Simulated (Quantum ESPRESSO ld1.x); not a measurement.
The numbers below are computed, except where a source is named.
Task: The mean radii <r> (bohr) of the occupied orbitals of an atom or ion are listed with their occupations. Code: ld1.x of Quantum ESPRESSO 7.5. Model: Dirac Kohn-Sham, BLYP, spin-unpolarised, spherical densities, point nucleus.

orbital  occ.      <r>
1s1/2       2  0.01503
2s1/2       2  0.06248
2p1/2       2  0.05102
2p3/2       4  0.06045
3s1/2       2   0.1625
3p1/2       2   0.1532
3p3/2       4   0.1703
3d3/2       4   0.1475
3d5/2       6   0.1526
4s1/2       2   0.3564
4p1/2       2   0.3563
4p3/2       4   0.3915
4d3/2       4   0.3924
4d5/2       6   0.4034
4f5/2       6   0.4043
4f7/2       8   0.4101
5s1/2       2   0.7688
5p1/2       2   0.8105
5p3/2       4   0.8942
5d3/2       4    1.049
5d5/2       6    1.082
6s1/2       2    1.753
6p1/2       2    1.967

Name the element and its charge. Open shells, if any, fill j = l - 1/2 first.

Result: Z = 86, radon, charge +4: Rn4+ in [Hg] 6p2. The 1s radius gives Z: for a bare nucleus <r> = (2 gamma + 1)/(2Z) with gamma = sqrt(1 - (Z/c)^2), 0.01487 bohr for Z = 86, and screening makes it slightly larger (0.01503 here). The occupations add up to 82, and the charge is Z minus that.

The calculation behind this needed 1.8 s of wall time on one thread (processor not recorded).
